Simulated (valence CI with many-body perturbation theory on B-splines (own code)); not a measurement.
Basis-set convergence for Th⁵⁹⁺

Calculated by configuration interaction combined with many-body perturbation theory (CI+MBPT): three valence electrons over a frozen Dirac-Fock core [Ar] 3d10, a basis of 9 s, 9 p, 8 d, 6 f, 3 g, 1 h functions for each j, with the one-electron correlation potential Σ1, the two-electron term Σ2, the three-electron term Σ3, Breit, model QED; selected CI, second order for the rest, scaled by the run's own slope (own B-spline code, finite nucleus).

No measured spectrum was set against this ion. As an estimate, large intervals hold to a few tenths of a per cent, small ones and those within an open d or f shell to about a per cent.

The reference run has the lowest level (4s^2 4p1/2) J=1/2 and an ionisation energy of 4026.67 eV. Its largest variational space holds 9103 state functions.

Levels are named by their leading jj configuration (3d3/2^4 stands for four electrons in 3d with j = 3/2), which in mixed levels can hold well under half, so a name can repeat and another be missing. Letters in brackets count levels of one name in rising energy.

Changed runs:
A. basis 6 s, 6 p, 5 d, 3 f, 1 g
B. basis 5 s, 5 p, 4 d, 2 f

Excitation energies of the reference run in cm⁻¹, and shifts in cm⁻¹:

| Level | Reference | A | B |
| --- | --- | --- | --- |
| (4s 4p1/2^2) J=1/2 | 1139760 | -3.8 | +47 |
| (4s^2 4p3/2) J=3/2 | 2262140 | -60 | -147 |
| (4s 4p1/2 4p3/2) J=3/2 [a] | 3250360 | -220 | -737 |
| (4s 4p1/2 4p3/2) J=5/2 | 3343930 | -75 | -185 |
| (4s 4p1/2 4p3/2) J=3/2 [b] | 3468950 | +4.6 | +152 |
| (4s 4p1/2 4p3/2) J=1/2 | 3488550 | +3.7 | +170 |
| (4s^2 4d3/2) J=3/2 | 4041360 | +118 | +840 |
| (4s^2 4d5/2) J=5/2 | 4490030 | +56 | +595 |
| (4p1/2^2 4p3/2) J=3/2 | 4601890 | -66 | -122 |
| (4s 4p1/2 4d3/2) J=3/2 [a] | 4941380 | -175 | -395 |
| (4s 4p1/2 4d3/2) J=5/2 | 5028710 | -45 | +128 |
| (4s 4p1/2 4d3/2) J=1/2 | 5167230 | +75 | +783 |
| Ionisation energy (eV) | 4026.67 | -0.031 | -0.10 |

Time and hardware: 3 timed runs behind this took 23 to 37 s of wall time each, on one thread of Arm Neoverse V1. The hosts were shared, so the times are rough.
